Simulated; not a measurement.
Reaction (formal exchange of groups at a B–C bond): `CBC(C)=O` + `CC[Te]C` → `CB[Te]C` + `CCC(C)=O`

Calculated with an electronic-structure code (gas phase, PBE0-D4/def2-TZVP geometries, no zero-point term in ΔE). CBS: MP2 limit from def2 TZ/QZ plus the TZ coupled-cluster correction, frozen cores. Functionals use def2-TZVPP. Elements past krypton have def2 core potentials. For Te outer-core shells are correlated without core-valence functions, which leaves a few kJ/mol of doubt a bond. Each species was taken in one conformer, which may not be the lowest.

`CBC(C)=O`:

Cartesian coordinates in Å:
```
C -0.086 1.388 -1.304
B -0.547 -0.015 -0.815
C -0.425 -0.454 0.679
C 0.650 -1.171 1.422
O -1.463 -0.079 1.205
H 0.803 1.218 -1.930
H -0.817 1.865 -1.962
H 0.199 2.081 -0.511
H -1.106 -0.778 -1.553
H 0.830 -2.143 0.954
H 0.377 -1.304 2.470
H 1.585 -0.608 1.345
```

`CC[Te]C`:

Z-matrix (Å, degrees):
```
C
C 1 1.515
H 1 1.094 2 110.5
H 1 1.093 2 111.5 3 119.7
H 1 1.093 2 111.5 3 -119.7
Te 2 2.151 1 111.0 3 -180.0
H 2 1.091 1 111.5 3 -60.8
H 2 1.091 1 111.5 3 60.9
C 6 2.137 2 94.6 1 -179.9
H 9 1.088 6 109.9 2 61.1
H 9 1.089 6 107.3 2 -179.9
H 9 1.088 6 109.9 2 -60.9
```

`CB[Te]C`:

```xyz
11

C    -0.275    1.246    0.929
B     0.370   -0.087    1.412
Te    0.758   -1.777    0.210
C     0.027   -1.068   -1.676
H     0.408    2.076    1.148
H    -0.544    1.292   -0.127
H    -1.174    1.450    1.524
H     0.701   -0.242    2.552
H     0.592   -0.190   -1.980
H     0.169   -1.867   -2.401
H    -1.032   -0.833   -1.591
```

`CCC(C)=O`:

Z-matrix (Å, degrees):
```
C
C 1 1.513
H 1 1.092 2 110.8
H 1 1.091 2 110.9 3 120.5
H 1 1.091 2 110.9 3 -120.6
C 2 1.511 1 113.8 3 179.9
H 2 1.097 1 111.4 3 58.3
H 2 1.097 1 111.4 3 -58.3
O 6 1.206 2 122.0 1 -1.0
C 6 1.506 2 116.3 1 178.9
H 10 1.088 6 110.1 2 178.1
H 10 1.094 6 110.1 2 -60.9
H 10 1.094 6 110.4 2 56.7
```

```json
{"level": "PBE0-D4", "ΔE (kJ/mol)": "-107.6"}
{"level": "ωB97X-V", "ΔE (kJ/mol)": "-103.7"}
{"level": "ωB97M-V", "ΔE (kJ/mol)": "-103.0"}
{"level": "CCSD/def2-TZVPP", "ΔE (kJ/mol)": "-107.2"}
{"level": "CCSD(T)/def2-TZVPP", "ΔE (kJ/mol)": "-107.3"}
{"level": "HF/def2-QZVPP", "ΔE (kJ/mol)": "-105.1"}
{"level": "SCS-MP2/def2-QZVPP", "ΔE (kJ/mol)": "-102.1"}
{"level": "MP2/CBS(def2)", "ΔE (kJ/mol)": "-105.8"}
```

(1) What does CCSD(T)/CBS give? (Estimate.)

Largest T1 diagnostic among the species: 0.017.

Results:

(1) Computed: -104.3 kJ/mol. The listed levels differ from it by -3.3, 0.6, 1.3, -2.9, -3.0, -0.8, 2.2, -1.5 kJ/mol.

From PBE to PBE0 (25 % exact exchange), in def2-TZVPP and without D4, ΔE moves by −8.1 kJ/mol.

CCSD(T)/CBS has its own doubt, a few kJ/mol and more with outer-core shells, so smaller differences from it don't rank the levels.

Wall-clock times of runs on species here (11 to 13 atoms): PBE0-D4/def2-TZVPP single point (4 runs), 2.3 to 3.9 s each; wB97X-V/def2-TZVPP single point (4 runs), 6.5 to 11 s each; wB97M-V/def2-TZVPP single point (4 runs), 9 to 17 s each; MP2/def2-QZVPP single point (4 runs), 18 to 36 s each; PBE0-D4/def2-TZVP vibrational analysis (2 runs), 2.1 to 2.9 min each; CCSD(T)/def2-TZVPP single point (4 runs), 2 to 3.8 min each. They ran on 4 threads of various Arm Neoverse and Intel Xeon processors. The hosts were shared with other jobs. The program was a development build.
